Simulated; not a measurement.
Reactions of CH5ClFNSi (`NC(F)[SiH2]Cl`).

Computed with an electronic-structure code on PBE0-D4/def2-TZVP structures; ΔE is electronic, products minus reactants. CBS: MP2 limit from def2 TZ/QZ plus the TZ coupled-cluster correction, frozen cores. This one scheme is used for every species, atoms too. Functionals use def2-TZVPP. B3LYP here is the variant with VWN-RPA as its local correlation; programs differ in this. Open shells (•) are unrestricted, without spin–orbit coupling. Spin–orbit coupling would lower the free atoms: a little for C, Cl, F, Si. Elements past krypton have def2 core potentials. For I outer-core shells are correlated without core-valence functions, so the limit isn't a true one: a few kJ/mol of doubt a bond, and 10 to 20 or more in all where bonds break to atoms. Each species was taken in one conformer, which may not be the lowest.

```csv
reaction,B3LYP-D4 (eV)
`NC(F)[SiH2]Cl` + `BN[SiH2][SiH3]` → `BN([SiH2][SiH3])[SiH2]Cl` + `NCF`,-0.80
`NC(F)[SiH2]Cl` + CH₄ → `C[SiH2]C(N)F` + HCl,1.08
`NC(F)[SiH2]Cl` + H₂S → `S[SiH2]Cl` + `NCF`,-0.84
`NC(F)[SiH2]Cl` + H₂O → `NC(F)[SiH2]O` + HCl,0.08
`NC(F)[SiH2]Cl` → C• + Cl• + F• + 5 H• + N• + Si•,35.52
`NC(F)[SiH2]Cl` + `N[Si](F)(F)Cl` → `F[Si](F)(Cl)N[SiH2]Cl` + `NCF`,-0.92
`NC(F)[SiH2]Cl` + HI → `FC(I)[SiH2]Cl` + NH₃,0.13
```

(1) Give the CCSD(T)/CBS values in the same order. (An estimate is asked.)

Largest T1 diagnostic: 0.013, for `BN[SiH2][SiH3]`.

## Answers

(1) Computed: -0.85, 1.05, -0.87, 0.12, 35.56, -0.94, 0.03 eV.

Wall times of runs on species here (2 to 15 atoms): PBE0-D4/def2-TZVPP single point (16 runs), 0.2 to 8.5 s each on 2 to 4 threads, plus one NVIDIA H100 GPU for 2 of the runs; PBE0-D4/def2-TZVP relaxation (16 runs), 0.6 s to 1.7 min each on 2 to 4 threads, plus one NVIDIA H100 GPU for 2 of the runs. They ran on various AMD EPYC and Arm Neoverse processors (where recorded). Some hosts and some GPUs were shared with other jobs. The program was a development build.
